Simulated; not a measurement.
The numbers below are computed, except where a source is named.
The lead ion Pb4+, configuration [Xe] 4f14 5d9 6s1 (not the ground configuration). Code: a radial shooting solver on a logarithmic mesh with Libxc functionals. Model: scalar-relativistic Kohn-Sham, PBEsol, spin-polarised, spherical densities, finite nucleus; open shells are filled with parallel spins first (spin-orbit coupling, left out, can overturn this in heavy ions); Fermi nuclear charge, rms radius 5.5012 fm.

Normalised radial functions P(r) = r R(r), r in bohr:

| r | 6s up |
|---|---|
| 0.001479 | 0.0519 |
| 0.001708 | 0.0570 |
| 0.001972 | 0.0622 |
| 0.002296 | 0.0680 |
| 0.002652 | 0.0736 |
| 0.003062 | 0.0791 |
| 0.003565 | 0.0846 |
| 0.004117 | 0.0894 |
| 0.004755 | 0.0934 |
| 0.005535 | 0.0963 |
| 0.006393 | 0.0974 |
| 0.007383 | 0.0963 |
| 0.008526 | 0.0925 |
| 0.009926 | 0.0847 |
| 0.01146 | 0.0733 |
| 0.01324 | 0.0574 |
| 0.01541 | 0.0354 |
| 0.0178 | 0.0097 |
| 0.02056 | -0.0201 |
| 0.02393 | -0.0544 |
| 0.02764 | -0.0873 |
| 0.03192 | -0.1170 |
| 0.03686 | -0.1394 |
| 0.04291 | -0.1495 |
| 0.04956 | -0.1413 |
| 0.05723 | -0.1123 |
| 0.06663 | -0.0583 |
| 0.07695 | 0.0111 |
| 0.08887 | 0.0886 |
| 0.1035 | 0.1626 |
| 0.1195 | 0.2062 |
| 0.138 | 0.2059 |
| 0.1594 | 0.1517 |
| 0.1855 | 0.0400 |
| 0.2142 | -0.0952 |
| 0.2474 | -0.2211 |
| 0.288 | -0.2965 |
| 0.3327 | -0.2780 |
| 0.3842 | -0.1628 |
| 0.4473 | 0.0370 |
| 0.5165 | 0.2451 |
| 0.5965 | 0.4045 |
| 0.6889 | 0.4580 |
| 0.802 | 0.3682 |
| 0.9262 | 0.1553 |
| 1.07 | -0.1351 |
| 1.245 | -0.4523 |
| 1.438 | -0.6946 |
| 1.661 | -0.8326 |
| 1.934 | -0.8458 |
| 2.233 | -0.7472 |
| 2.579 | -0.5806 |
| 2.978 | -0.3967 |
| 3.467 | -0.2290 |
| 4.004 | -0.1162 |
| 4.625 | -0.0495 |
| 5.384 | -0.0162 |
| 6.218 | -0.0045 |

6s up: eigenvalue -50.547 eV, 5 radial nodes at r = 0.0187, 0.0753, 0.194, 0.436, 1.00 bohr, <r> = 1.98 bohr, 90 % of the charge inside 2.81 bohr.

Run time: the calculation behind this needed 0.2 s of wall time on one thread (processor not recorded).
